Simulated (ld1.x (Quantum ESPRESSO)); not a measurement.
**Ra (Z = 88): ultrasoft pseudisation with PBE, scalar-relativistic reference atom.**

| Quantity | Value |
| --- | --- |
| Element | Ra (Z = 88) |
| Generator | ld1.x (Quantum ESPRESSO) 7.5 |
| Type | ultrasoft |
| Functional | PBE |
| Relativity | scalar-relativistic |
| Frozen core | [Xe] 4f14 5d10 |
| Valence charge | 10 |
| Reference configuration | 6s2 6p6 6d0 7s1.75 7p0.25 |
| Partial waves | 6s (bound): rcut 2.50, rcutus 2.85 bohr; 7s (bound): rcut 2.50, rcutus 2.85 bohr; 6p (bound): rcut 2.80, rcutus 3.70 bohr; 7p (bound): rcut 2.80, rcutus 3.70 bohr; 6d (bound, empty): rcut 3.65, rcutus 4.30 bohr; 6d channel at 4.2 Ry: rcut 3.65, rcutus 4.30 bohr |
| Local potential | all-electron potential smoothed inside 4.30 bohr (lloc = -1) |
| Core correction | a·sin(br)/r model core, default radius (core density twice the valence density) |
| Augmentation charge | PSQ, radius 2.70 bohr |

**Question.** Estimate the cutoffs (Ry, on a coarse ladder) from which the occupation-weighted sum of valence levels, in a spherical-Bessel basis at the reference potential, stays within 10 and 1 mRy of its value at 400 Ry.

**Answer.** 10 Ry and 12 Ry.

**Question.** Does the potential have ghost states?

**Answer.** No extra level below or beside the all-electron valence levels (s, p, d, f tested).

**Question.** Is the overlap operator S = 1 + Σ q|β⟩⟨β| positive definite (Bessel basis up to 400 Ry)?

**Answer.** Yes: its lowest eigenvalue is 0.03 (p channel).

Test run stopped at test 1 of 7 (negative rho).

The calculation behind this needed 1.6 s on one thread (processor not recorded).
